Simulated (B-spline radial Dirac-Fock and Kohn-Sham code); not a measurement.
These are calculated numbers from a radial atomic solver; the model is Dirac-Fock energy differences between relaxed states, corrected for Breit and QED terms. Free neutral atoms.

Question: Order these X-ray lines by photon energy, lowest first.
A. Ir Lβ6
B. Eu Lγ4
C. W Lα1
D. Sm Lα2
E. Bi Lη
F. U Lα1

Answer: D (5609.9 eV), B (8034.7 eV), C (8396.8 eV), A (10518.3 eV), E (11704.6 eV), F (13612.8 eV).
